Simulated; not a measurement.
```yaml
crystal:
  periodic: [false, false, false]
  atoms:
    - {symbol: Nb, position_ang: [0.153907, 0.179041, -0.276537]}
    - {symbol: S, position_ang: [-0.586340, -0.683017, 1.594368]}
    - {symbol: O, position_ang: [2.022719, -0.078743, -0.388959]}
    - {symbol: C, position_ang: [3.162926, -0.678839, 0.232615]}
    - {symbol: C, position_ang: [2.972315, -2.192425, 0.308659]}
    - {symbol: C, position_ang: [3.403233, -0.037436, 1.597385]}
    - {symbol: H, position_ang: [4.024593, -0.451421, -0.436722]}
    - {symbol: H, position_ang: [2.104327, -2.435068, 0.956260]}
    - {symbol: H, position_ang: [3.873235, -2.681885, 0.730493]}
    - {symbol: H, position_ang: [2.787893, -2.614551, -0.699419]}
    - {symbol: H, position_ang: [3.531834, 1.058700, 1.496952]}
    - {symbol: H, position_ang: [2.539177, -0.230516, 2.266395]}
    - {symbol: H, position_ang: [4.315499, -0.452469, 2.071401]}
    - {symbol: O, position_ang: [-0.238548, 2.027254, -0.314689]}
    - {symbol: C, position_ang: [-0.894877, 3.102110, 0.363610]}
    - {symbol: C, position_ang: [-0.223491, 3.346399, 1.713224]}
    - {symbol: C, position_ang: [-2.387575, 2.801549, 0.484143]}
    - {symbol: H, position_ang: [-0.752855, 3.997808, -0.284305]}
    - {symbol: H, position_ang: [-0.331500, 2.451310, 2.360202]}
    - {symbol: H, position_ang: [-0.684134, 4.212298, 2.230148]}
    - {symbol: H, position_ang: [0.856662, 3.555524, 1.580306]}
    - {symbol: H, position_ang: [-2.831576, 2.618251, -0.514711]}
    - {symbol: H, position_ang: [-2.545102, 1.899163, 1.110668]}
    - {symbol: H, position_ang: [-2.923787, 3.651949, 0.951563]}
    - {symbol: O, position_ang: [-0.696155, -0.681983, -1.727878]}
    - {symbol: C, position_ang: [-1.638929, -1.687372, -2.110335]}
    - {symbol: C, position_ang: [-3.020639, -1.332549, -1.565077]}
    - {symbol: C, position_ang: [-1.147075, -3.057276, -1.647841]}
    - {symbol: H, position_ang: [-1.667445, -1.665094, -3.224293]}
    - {symbol: H, position_ang: [-3.002183, -1.326222, -0.455562]}
    - {symbol: H, position_ang: [-3.777180, -2.070298, -1.900552]}
    - {symbol: H, position_ang: [-3.333930, -0.329401, -1.917082]}
    - {symbol: H, position_ang: [-0.139724, -3.269941, -2.058174]}
    - {symbol: H, position_ang: [-1.089377, -3.087474, -0.540025]}
    - {symbol: H, position_ang: [-1.835909, -3.857387, -1.986233]}
basis:
  gaussian: {orbitals: def2-SVPD, fitting: {mean_field: def2-universal-jkfit}}
total_charge: 1
magnetization: {spin_polarized: true, initial_magnetization: 1}
hamiltonian: {xc: {name: HF}}
correlation: {active_space: {window: {electrons: 2, orbitals: 1}}}
scf: {omitted_lower_state_checks: [starts]}
output: {forces: true}
```

```sh
$ dft run in.yaml --threads 2 --pin off --events-out ev --progress --plain --max-ram 22528MiB --backend cuda --devices 0, --max-vram 18GiB
```

Output, abridged:

```
Error: invalid value for `correlation.active_space`: it starts from restricted Hartree–Fock orbitals; set hamiltonian.xc: hf without magnetization.spin_polarized
```

In the def2 sets Nb takes a core potential; there is no spin–orbit coupling.

Timing: the calculation behind this (35 atoms in its input) lasted 0.06 s of wall time on one NVIDIA H100 GPU, with 2 threads of AMD EPYC 7R13. The host and GPU were shared, and the program was a development build.
